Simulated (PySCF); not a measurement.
From one molecule to another.

First species: o-anisoyl chloride, C8H7ClO2.
Bonds: C1–O2, O2–C3, C3–C4 (aromatic), C4–C5 (aromatic), C5–C6 (aromatic), C6–C7 (aromatic), C7–C8 (aromatic), C8–C9, C9–O10 (double), C9–Cl11, C3–C8 (aromatic). Hydrogens: H12, H13, H14 on C1; H15 on C4; H16 on C5; H17 on C6; H18 on C7.

Second species: C5H9Cl.
Geometry (GFN2-xTB, Å), atoms numbered from 1 in this order:
```xyz
15
C5H9Cl angstrom
C     -1.794   -0.317   -1.296
C     -1.240    0.862   -0.567
C     -0.230    0.880    0.290
C      0.597   -0.293    0.729
C      1.972   -0.226    0.075
Cl     3.002   -1.577    0.627
H     -2.810   -0.519   -0.956
H     -1.194   -1.210   -1.154
H     -1.844   -0.098   -2.362
H     -1.751    1.793   -0.779
H      0.065    1.823    0.729
H      0.716   -0.262    1.814
H      0.117   -1.235    0.469
H      1.896   -0.308   -1.009
H      2.492    0.695    0.338
```

Levels: PBE0/pcSseg-1 for dipole moment, HOMO energy, LUMO energy and HOMO–LUMO gap; GFN2-xTB for rotational constant A and rotational constant C. Geometries: GFN2-xTB. Each species is one conformer at its optimised geometry, gas phase, non-relativistic unless stated. Electronic properties by PySCF.

The conformers computed, where there is a choice (atom-mapped SMILES and torsion angles):
- `[CH3:1][O:2][c:3]1[cH:4][cH:5][cH:6][cH:7][c:8]1[C:9](=[O:10])[Cl:11]`: C1–O2–C3–C4 2°, C7–C8–C9–O10 -179°
- `[CH3:1]/[CH:2]=[CH:3]\[CH2:4][CH2:5][Cl:6]`: C2–C3–C4–C5 106°, C3–C4–C5–Cl6 178°

(1) Which has the higher HOMO–LUMO gap?

(2) Which has the higher rotational constant C?

(3) Which has the higher HOMO energy?

(4) Which of the two has the higher LUMO energy, and by how much?

(5) Which has the higher rotational constant A?

(6) Which has the higher dipole moment?

Results:

(1) The second: 7.47 eV against 5.15 eV, a difference of 2.32 eV.

(2) The second: 0.996 GHz against 0.513 GHz, a difference of 0.483 GHz.

(3) The first: -7.13 eV against -7.37 eV, a difference of 0.24 eV.

(4) The second: 0.10 eV against -1.98 eV, a difference of 2.08 eV.

(5) The second: 7.718 GHz against 1.385 GHz, a difference of 6.333 GHz.

(6) The first: 5.32 D against 2.34 D, a difference of 2.98 D.

On the first: In atomic units the dipole is 2.09 e·bohr (1 au = 2.5417 D).

On the second: A dipole of 2.34 D is allowed in C1, and pure rotational transitions are dipole-allowed. In atomic units the dipole is 0.92 e·bohr (1 au = 2.5417 D).

Of two timed runs behind this (PBE0/pcSseg-1 NMR shielding; inputs of 15 to 18 atoms), the shorter took 16 s of wall time and the longer 64 s, on one thread of Arm Neoverse V1 (where recorded). Some hosts were shared, so the times are rough.
